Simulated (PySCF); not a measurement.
Isomers C$_{5}$H$_{7}$FO:

A. `C[C@@H]1C[C@@H]1C(=O)F`
B. `CC1=C[C@H](F)CO1`
C. SMILES FC(/C(=C\C)C)=O

Spectrum 1. ¹H NMR (500 MHz, computed): δ 6.12 (m, 1H), 5.19 (m, 1H), 4.63 (m, 1H), 4.55 (m, 1H), 1.97 (s, 3H). ¹³C{¹H} NMR (computed): δ 172.0 (C), 101.8 (CH), 100.5 (CH), 79.5 (CH2), 16.6 (CH3).

Spectrum 2. ¹H NMR (500 MHz, computed): δ 7.19 (dqq, J = 12.8, 8.0, 2.1 Hz, 1H), 2.37 (dq, J = 8.0, 2.3 Hz, 3H), 2.07 (d of quint, J = 3.4, 2.2 Hz, 3H). ¹³C{¹H} NMR (computed): δ 165.3 (C, d, J = 397.5 Hz), 163.2 (CH, d, J = 14.2 Hz), 130.7 (C, d, J = 60.4 Hz), 23.0 (CH3, d, J = 2.3 Hz), 20.9 (CH3).

Spectrum 3. ¹H NMR (500 MHz, computed): δ 1.76 (m, 1H), 1.62 (m, 1H), 1.42 (d, 3H), 1.25 (m, 1H), 0.93 (m, 1H). ¹³C{¹H} NMR (computed): δ 173.7 (C), 23.9 (CH), 20.9 (CH2), 18.2 (CH), 13.4 (CH3).

[PySCF 2.14.0 with density-fitted response routines: B3LYP/pcJ-1 coupling constants (spin–dipole term left out of most H,H and C,H couplings); σ from GIAO-PBE0/pcSseg-1; geometry: GFN2-xTB; non-relativistic Hamiltonian; single conformer; fast rotation and ring inversion assumed for equivalent nuclei; in vacuum]

Chemical shifts δ = σref − σ; ¹H (σref 31.72) and ¹³C (σref 186.93) against TMS, all at this level. Multiplet labels drop J under 1 Hz and among equivalent protons, and merge close values. Unscaled 3J(H,H) run several per cent high. Splittings of carbon signals by F and P are missing where no couplings were computed. Where no couplings were computed, multiplicities follow the n + 1 count of equivalent neighbours, and m marks all less simple cases (inequivalent or close neighbours, rings, F or P nearby). One-bond C–F couplings are unscaled and too large by tens of Hz. Shifts are as computed. Against solution values, carbons near 30 ppm lie about +3 ppm off and those near 130 ppm about +5 ppm. Of 1211 compounds with measured shifts, 218 miss one by over three times the rms of a fit or turn the order of signals round; such compounds aren't used in these exercises.

**Question.** Match each spectrum to its structure.

**Answer.** 1–B, 2–C, 3–A.

- Spectrum 1 (B): 5 ¹³C signals; δC 172.0 is an alkene carbon bearing oxygen; δC 101.8 is a β carbon of an enol-ether or enamine type C=C.
- Spectrum 2 (C): 5 ¹³C signals; δC 163.2 is a β carbon of a C=C–C=O unit; δC 130.7 is an α carbon of a C=C–C=O unit.
- Spectrum 3 (A): 5 ¹³C signals; δC 23.9 is a three-membered-ring carbon; δC 20.9 is a three-membered-ring carbon.

Wall times with 14 atoms in the input: PBE0/pcSseg-1 NMR shielding (3 runs), 14 to 49 s each; B3LYP/pcJ-1 indirect spin-spin coupling, 2.4 min. They ran on one thread of Arm Neoverse V1 (where recorded). Each time covers all that its run computed. Some hosts were shared, so the times are rough.
